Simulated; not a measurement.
Harmonic frequencies (cm⁻¹) at PBE0-D4/def2-TZVP from the program: 168, 300, 430, 459, 576, 770, 1089, 1375, 3856.

Each molecule was computed in one conformer, which needn't be the lowest.

(1) Which molecule is it?
A. `OB(Br)Br`
B. `BCl`
C. `CB(Cl)Cl`
D. `FB[Si](Cl)(Cl)Cl`

## Answers

(1) A.

Wall-clock times of runs on species here: PBE0-D4/def2-TZVP vibrational analysis (4 runs), 3.1 s to 2.6 min each. They ran on 2 to 4 threads of Arm Neoverse V1 (where recorded). Some shared hosts; development build.
